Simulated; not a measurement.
# What each rung costs, and what it gives

The pair of Li⁺ (SMILES [Li+], atom 1) and CH₂O₂ (SMILES OC=O, atoms 2–6), both closed shells, in one local arrangement (a lower one may exist), relaxed at PBE0-D4/def2-TZVP:

Li1  (0.029, 0.268, -2.579)
O2  (0.245, -0.472, 1.321)
C3  (-0.229, 0.252, 0.362)
O4  (0.012, 0.082, -0.824)
H5  (0.825, -1.178, 0.986)
H6  (-0.882, 1.048, 0.732)
(Å)

Interaction energies are counterpoise-corrected; the time is that of the whole pair.

Computed with an electronic-structure code (basis: as named in each row); correlated methods freeze the cores. The outer core shell of Li, Na, Mg and K is correlated. B3LYP uses VWN-RPA correlation. Extrapolation: Hartree–Fock as exp(−7.88 √X), correlation as X^−2.97.

Times are rough, for one single point on 2 threads of a shared host (Arm Neoverse V2).

The estimate by CCSD(T) at an estimated basis limit (MP2 extrapolated from triple and quadruple zeta, plus CCSD(T) − MP2 in triple zeta) is -39.47 kcal/mol.

| method | basis | time (s) | interaction energy (kcal/mol) | method less estimate |
| --- | --- | --- | --- | --- |
| HF | STO-3G | under 1 | -52.59 | -13.13 |
| PBE-D4 | STO-3G | under 1 | -55.98 | -16.51 |
| SPW92 | def2-SVP | under 1 | -43.44 | -3.97 |
| B3LYP-D4 | 6-31G | under 1 | -43.86 | -4.39 |
| PBE-D4 | def2-SVP | under 1 | -41.77 | -2.30 |
| PBE0-D4 | def2-SVP | under 1 | -42.53 | -3.06 |
| CCSD(T) | def2-SVP | under 1 | -39.36 | 0.11 |
| PBE-D4 | def2-TZVPPD | 1 | -40.20 | -0.73 |
| revPBE-D4 | def2-TZVPPD | 1 | -39.27 | 0.20 |
| BLYP-D4 | def2-TZVPPD | 2 | -40.92 | -1.45 |
| PBE0-D4 | def2-TZVPPD | 2 | -41.19 | -1.72 |
| B3LYP-D4 | def2-TZVPPD | 2 | -41.92 | -2.45 |
| HSE06-D4 | def2-TZVPPD | 2 | -41.17 | -1.70 |
| wB97M-V | def2-SVP | 2 | -42.37 | -2.91 |
| r2SCAN-D4 | def2-TZVPPD | 3 | -39.17 | 0.30 |
| B2PLYP | def2-TZVPPD | 3 | -40.53 | -1.06 |
| wB97X-V | def2-TZVPPD | 5 | -40.61 | -1.14 |
| B97M-V | def2-TZVPPD | 6 | -39.88 | -0.41 |
| wB97M-V | def2-TZVPPD | 6 | -40.67 | -1.21 |
| MP2 | def2-QZVPPD | 6 | -38.63 | 0.84 |
| CCSD(T) | def2-TZVPPD | 23 | -38.45 | 1.02 |

The T1 diagnostic stays at or below 0.018.
